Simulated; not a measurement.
Consider the isomerisation: `F[SiH2]C[SiH2]F` → `F[SiH2]C(F)[SiH3]`.

Isolated molecules relaxed with PBE0-D4/def2-TZVP; ΔE leaves out vibrations. CCSD(T)/CBS adds triple-zeta CCSD(T) − MP2 to the extrapolated MP2 energy (def2 sets, frozen cores). Functionals use def2-TZVPP. B3LYP here is the variant with VWN-RPA as its local correlation; programs differ in this. One conformer a species, not always the lowest.

**Question.** Is it downhill or uphill in electronic energy at CCSD(T)/CBS, and by how much? (An estimate is asked.)

**Answer.** The program gave: Uphill: ΔE = +66.2 kcal/mol.

**Question.** What do these levels give: PBE-D4, r2SCAN-D4, PBE0-D4, B3LYP-D4, ωB97M-V, PBE, r2SCAN, PBE0, B3LYP, HF/def2-TZVPP, MP2/CBS(def2), CCSD/CBS(def2)? (Estimate.)

**Answer.** The calculation gave: PBE-D4 60.2, r2SCAN-D4 64.4, PBE0-D4 63.0, B3LYP-D4 62.5, ωB97M-V 64.2, PBE 60.4, r2SCAN 64.5, PBE0 63.2, B3LYP 62.8, HF/def2-TZVPP 66.5, MP2/CBS(def2) 69.8, CCSD/CBS(def2) 66.7 kcal/mol.

Largest T1 diagnostic among the species: 0.012.

From PBE to PBE0 (25 % exact exchange), in def2-TZVPP and without D4, ΔE moves by +2.8 kcal/mol.

Wall times of runs on species here (11 atoms): PBE-D4/def2-TZVPP single point (2 runs), 1.8 to 2.7 s each; CCSD(T)/def2-TZVPP single point (2 runs), 1.7 to 3.3 min each. They ran on 4 threads of AMD EPYC 9B14 or Arm Neoverse V1. The hosts were shared, and the program was a development build.
